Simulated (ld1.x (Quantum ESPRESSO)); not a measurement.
## Ag: PAW pseudisation with PBEsol, scalar-relativistic reference atom.

ld1.x (Quantum ESPRESSO) 7.5 was run on this input:

```
&input
   title='Ag', zed=47., rel=1, dft='PBESOL', iswitch=3,
   config='[Kr] 4d9 4f-2 5s2 5p0',
   nld=4, rlderiv=1.95, eminld=-9.0, emaxld=5.0, deld=0.04
 /
 &inputp
   pseudotype=3, lpaw=.true., tm=.true., lloc=-1, rcloc=0.95,
   nlcc=.false.,
   which_augfun='PSQ', rmatch_augfun=0.95,
   file_pseudopw='Ag.UPF', file_wfcaegen='ae.wfc', file_wfcncgen='nc.wfc', file_beta='beta', file_chi='chi', file_wfcusgen='us.wfc'
 /
8
4S  1  0   2.00   0.00  1.45  1.80  0.0
5S  2  0   2.00   0.00  1.45  1.80  0.0
4P  2  1   6.00   0.00  1.35  1.40  0.0
5P  3  1   0.00   0.00  1.35  1.40  0.0
4D  3  2   9.00   0.00  0.90  1.25  0.0
4D  3  2   0.00  -0.05  0.90  1.25  0.0
4F  4  3  -2.00   0.15  1.35  1.70  0.0
4F  4  3  -2.00   1.35  1.35  1.70  0.0
 &test
   configts(1)='4s2 4p6 4d9 5s2 5p0'
 /
```

Command:

```bash
ld1.x < Ag.in > Ag.out
```

The program printed (shortened: banner, matrices, multipoles, cross overlaps and the repeated all-electron block are left out):

```
[... start of the log left out ...]

     ------------------------ End of All-electron run ------------------------

     --------------------- Generating PAW atomic setup --------------------

      Generating local potential from pseudized AE potential:
      Matching radius rcloc =   0.9500

      Local pseudo, rcloc= 0.951 Estimated cut-off energy=    27.56 Ry

      Computing core charge for PAW:

       r > 0.59 : true rho core
       r < 0.59 : rho core = a sin(br)/r    a=  45.24  b=   4.57

      Integrated core pseudo-charge :   7.44
      Wfc-us  4S rcutus= 1.822  Estimated cut-off energy=    17.49 Ry
      Wfc-us  5S rcutus= 1.822  Estimated cut-off energy=    35.65 Ry
      Wfc-us  4P rcutus= 1.384  Estimated cut-off energy=    43.51 Ry
      Wfc-us  5P rcutus= 1.384  Estimated cut-off energy=    74.88 Ry
      Wfc-us  4D rcutus= 1.252  Estimated cut-off energy=    72.36 Ry
      Wfc-us  4D rcutus= 1.252  Estimated cut-off energy=    74.30 Ry
      Wfc-us  4F rcutus= 1.690  Estimated cut-off energy=    49.56 Ry
      Wfc-us  4F rcutus= 1.690  Estimated cut-off energy=    50.87 Ry

     Required augmentation: PSQ   radius:    0.950000

     Q pseudized with Bessel functions
     Expected ecutrho=     583.1741 due to l1=  3   l2=  3

 %%%%%%%%%%%%%%%%%%%%%%%%%%%%%%%%%%%%%%%%%%%%%%%%%%%%%%%%%%%%%%%%%%%%%%%%%%%%%%
     Error in routine new_paw_hamiltonian (1):
     negative rho
 %%%%%%%%%%%%%%%%%%%%%%%%%%%%%%%%%%%%%%%%%%%%%%%%%%%%%%%%%%%%%%%%%%%%%%%%%%%%%%

     stopping ...
```

The run stopped because the spherical valence density built from the smooth waves and the augmentation charge turned negative at some radius.

The run took about 0.81 s on one core of a shared server CPU.
